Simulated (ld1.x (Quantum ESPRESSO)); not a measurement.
polonium, RRKJ: configuration errors across variants

```
Element                 : polonium (Po)
Generator               : ld1.x (Quantum ESPRESSO) 7.5
Type                    : norm-conserving RRKJ (Kleinman–Bylander form)
Functional              : PBEsol
Relativity              : scalar-relativistic
Frozen core             : [Xe] 4f14
Valence charge          : 16
Reference configuration : 5d10 6s2 6p4
Partial waves           : 6s (bound): rc 1.70 bohr; 6p (bound): rc 1.90 bohr; 5d (bound): rc 1.95 bohr
Local potential         : all-electron potential smoothed inside 1.80 bohr (lloc = -2)
Core correction         : Bessel-smoothed model core inside 1.30 bohr
rho0                    : 0.01
```

All-electron excitation energies from the reference (eV): (1) 5d10 6s2 6p3 9.247; (2) 5d10 6s2 6p2 26.297; (3) 5d10 6s2 6p1 51.863; (4) 5d10 6s2 6p4.3 -1.392; (5) 5d10 6s2 6p3.5 3.702; (6) 5d10 6s1 6p5 11.492; (7) 5d10 6s1 6p4 21.438.

3 further variants failed, have other tests or too few solved ones, and are left out.

Errors AE − PS in meV (a dash: test not solved or not reliable):

```tsv
change	(1)	(2)	(3)	(4)	(5)	(6)	(7)	bound ghosts
base	-0.8	+3.0	+3.8	+0.7	-0.9	-3.1	+7.2	none
wave 6s (bound): rc 1.70 bohr becomes 6s (bound): rc 1.64 bohr	-0.7	+3.1	+4.1	+0.7	-0.9	-3.2	+7.4	none
wave 6s (bound): rc 1.70 bohr becomes 6s (bound): rc 1.82 bohr	-0.7	+2.9	+3.1	+0.7	-0.9	-2.2	+7.6	none
wave 6s (bound): rc 1.70 bohr becomes 6s (bound): rc 2.04 bohr	-0.8	+2.9	+3.1	+0.7	-0.9	-1.2	+8.9	none
wave 6s (bound): rc 1.70 bohr becomes 6s (bound): rc 2.40 bohr	-0.7	+3.4	+6.2	+0.8	-0.9	-7.4	+4.3	none
wave 6s (bound): rc 1.70 bohr becomes 6s (bound): rc 2.52 bohr	-0.7	+3.9	+8.7	+0.7	-1.0	-12	+0.1	none
```

(1) Give the same row for: wave 6s (bound): rc 1.70 bohr becomes 6s (bound): rc 2.24 bohr.

Results:

(1) -0.8, +3.0, +4.0, +0.7, -0.9, -2.8, +8.1; bound ghosts: none.

Cost: 7 timed runs behind this took 1.4 s of wall time each, on one thread (processor not recorded).
